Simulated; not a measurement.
N3+, configuration [He] 2s2. All-electron calculation, scalar-relativistic Kohn-Sham, r2SCAN, spin-unpolarised, spherical densities, finite nucleus; meta-GGA in the generalised Kohn-Sham scheme; Fermi nuclear charge, rms radius 2.5582 fm. Program: a radial shooting solver on a logarithmic mesh with Libxc functionals.

Normalised radial functions P(r) = r R(r), r in bohr:

```
   r/bohr * 2s (the largest magnitude, 0.991, reaches the edge; | marks zero)
  0.01939                             |   *
  0.02368                             |    *
  0.02892                             |     *
  0.03533                             |      *
  0.04315                             |       *
   0.0527                             |        *
  0.06386                             |         *
  0.07799                             |          *
  0.09526                             |           *
   0.1164                             |           *
   0.1421                             |           *
   0.1736                             |          *
    0.212                             |       *
   0.2569                             |    *
   0.3138                             *
   0.3832                       *     |
   0.4681                *            |
   0.5717          *                  |
   0.6983     *                       |
   0.8529  *                          |
    1.033  *                          |
    1.262      *                      |
    1.542           *                 |
    1.883                 *           |
      2.3                       *     |
    2.809                          *  |
    3.431                            *|
```

2s: eigenvalue -68.521 eV, 1 radial node at r = 0.314 bohr, <r> = 1.11 bohr, 90 % of the charge inside 1.71 bohr.

Time and hardware: the calculation behind this needed 0.04 s of wall time on one thread (processor not recorded).
